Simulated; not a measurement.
Consider the formal exchange of groups at the Si–S bond: `CO[SiH2]S[SiH2]O` + `[SiH3][SiH2]S` → `O[SiH2][SiH]([SiH3])S` + `CO[SiH2]S`.

Program: an electronic-structure code. Geometries: PBE0-D4/def2-TZVP. ΔE: electronic, gas phase. CCSD(T)/CBS is the MP2 limit (def2-TZVPP, def2-QZVPP) plus CCSD(T) − MP2 in def2-TZVPP, frozen cores. This one scheme is used for every species. Functionals use def2-TZVPP. One conformer a species, not always the lowest.

```
                species  ωB97M-V energy (Eh)
     `CO[SiH2]S[SiH2]O`          -1170.66566
        `[SiH3][SiH2]S`           -980.74690
`O[SiH2][SiH]([SiH3])S`          -1346.72073
            `CO[SiH2]S`           -804.65673
```

(1) Work out ΔE.

Largest T1 diagnostic among the species: 0.013.

Answers

(1) ΔE = (-1346.72073) + (-804.65673) − (-1170.66566) − (-980.74690) = 0.03510 Eh = +22.0 kcal/mol. CCSD(T)/CBS gives +21.1 kcal/mol.

The D4 term adds +1.4 kcal/mol with B3LYP and +0.7 kcal/mol with PBE0; it sums over pairs of atoms, weighted by their polarisabilities, and B3LYP, whose exchange is more repulsive, gets the larger term. From PBE to PBE0 (25 % exact exchange), in def2-TZVPP and without D4, ΔE moves by +0.8 kcal/mol.

B3LYP here is the variant with VWN-RPA as its local correlation; programs differ in this.

Wall-clock times of runs on species here: PBE0-D4/def2-TZVP vibrational analysis (2 runs), 42 s to 1.8 min each. They ran on 2 threads of AMD EPYC 7R13 or Arm Neoverse V1, plus one NVIDIA H100 GPU for one of the runs. Shared hosts and GPUs; development build.
